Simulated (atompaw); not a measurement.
Logarithmic derivatives: Tm (Z = 69), PAW (atompaw)

thulium, PAW, made with atompaw 4.2.0.5 (PBE, non-relativistic). Core [Kr] 4d10, reference 4f12 5s2 5p6 5d0 6s0 6p0 (charge +3). Waves: 5s (bound): rc 1.70 bohr; 6s (bound, empty): rc 2.90 bohr; 5p (bound): rc 2.50 bohr; 6p (bound, empty): rc 2.10 bohr; 5d (bound, empty): rc 2.90 bohr; 5d channel at 2.55 Ry: rc 2.90 bohr; 4f (bound): rc 1.20 bohr; 4f channel at -0.15 Ry: rc 1.20 bohr. Local part: vpsmatchnc scheme with l = 4 at 0 Ry, radius 2.35 bohr. Core correction: smooth core density matched at 2.40 bohr. Augmentation charge: sinc compensation charge, radius 2.15 bohr; PAW radius 2.90 bohr; waves and projectors: custom polynom2 7 10 vanderbiltortho.

The phase is arctan(r·u′/u) with u = r·R(r), unwrapped; energies in Ry, scanned from -7 to 5 Ry. A pole is an energy at which the radial function vanishes at the test radius. The pseudo phase is shifted by a multiple of π to meet the all-electron one at the reference energy, and phase errors are pseudo minus all-electron; the curves can meet again beyond the range given. Levels narrower than the energy grid can be missing from the lists of poles.

```csv
channel,radius (bohr),reference energy (Ry),"poles, all-electron","poles, pseudo",unbroken range about the reference energy with phases within 0.05 rad,phase error 1 Ry above the reference energy (rad)
s,2.91,-1.64,"-5.43, 0.66","-5.43, -0.65, 1.61",below -1.2,-0.229
p,2.91,-1.29,"-3.90, 1.72","-3.90, -1.07, 2.00",below -1.1,-3.121
d,2.91,-1.89,"-1.44, 3.90","-1.41, 3.86",below 0.0,+0.020
f,2.91,-2.99,"-2.98, 1.45","-2.98, 1.46",the whole range,+0.000
```

A Bessel basis up to 400 Ry misses an occupied level by 0.08 Ry, so cutoffs were not judged. Note: ghost state, extra bound levels that the all-electron valence spectrum of the same l lacks: p at -14.7 eV (other channels not judged).

Phases in the d channel:

```tsv
E (Ry)	all-electron	pseudo
-7.00	1.421	1.427
-6.52	1.413	1.420
-6.04	1.404	1.412
-5.56	1.393	1.402
-5.08	1.380	1.390
-4.60	1.363	1.374
-4.12	1.341	1.353
-3.64	1.307	1.321
-3.16	1.251	1.268
-2.68	1.121	1.145
-2.20	0.413	0.453
-1.72	-1.383	-1.379
-1.24	-1.641	-1.627
-0.76	-1.757	-1.735
-0.28	-1.874	-1.839
0.20	-2.076	-2.010
0.68	-2.649	-2.489
1.16	-3.843	-3.748
1.64	-4.336	-4.325
2.12	-4.508	-4.507
2.60	-4.595	-4.595
3.08	-4.649	-4.649
3.56	-4.689	-4.690
4.04	-4.721	-4.726
4.52	-4.751	-4.770
5.00	-4.781	-4.860
```

Time and hardware: the atompaw run behind this took 1.3 s of wall time on one thread (processor not recorded).
